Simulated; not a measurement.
Fr2.25+, 84.75 electrons, occupied as [Hg] 6p(up 2.75, down 2) (fractional occupations, a model configuration). All-electron calculation, scalar-relativistic Kohn-Sham, PBE, spin-polarised, spherical densities, finite nucleus; Fermi nuclear charge, rms radius 5.6951 fm. Program: a radial shooting solver on a logarithmic mesh with Libxc functionals.

Normalised radial functions P(r) = r R(r), r in bohr:

r,5p down,6p down
0.0006743,0.0021,0.0008
0.0009065,0.0034,0.0013
0.001219,0.0055,0.0021
0.001639,0.0089,0.0034
0.002203,0.0143,0.0054
0.002962,0.0229,0.0087
0.004014,0.0369,0.0140
0.005397,0.0581,0.0220
0.007256,0.0899,0.0340
0.009756,0.1354,0.0512
0.01312,0.1962,0.0742
0.01778,0.2703,0.1022
0.0239,0.3374,0.1275
0.03213,0.3649,0.1377
0.0432,0.3003,0.1130
0.05808,0.0988,0.0365
0.07809,-0.2149,-0.0823
0.1058,-0.4822,-0.1822
0.1423,-0.4172,-0.1543
0.1913,0.0780,0.0362
0.2572,0.6422,0.2446
0.3458,0.6210,0.2137
0.4649,-0.1678,-0.1086
0.6301,-1.0762,-0.4027
0.8471,-1.2761,-0.2700
1.139,-0.8270,0.2374
1.531,-0.3172,0.6999
2.059,-0.0694,0.7919
2.768,-0.0077,0.5470
3.751,-0.0003,0.2328
5.044,0.0000,0.0591
6.781,0.0000,0.0075

5p down: eigenvalue -162.56 eV, 3 radial nodes at r = 0.0642, 0.184, 0.442 bohr, <r> = 0.847 bohr, 90 % of the charge inside 1.21 bohr. 6p down: eigenvalue -28.974 eV, 4 radial nodes at r = 0.0641, 0.183, 0.427, 1.00 bohr, <r> = 2.13 bohr, 90 % of the charge inside 3.07 bohr.

Run time: the calculation behind this took 0.39 s on one thread (processor not recorded).
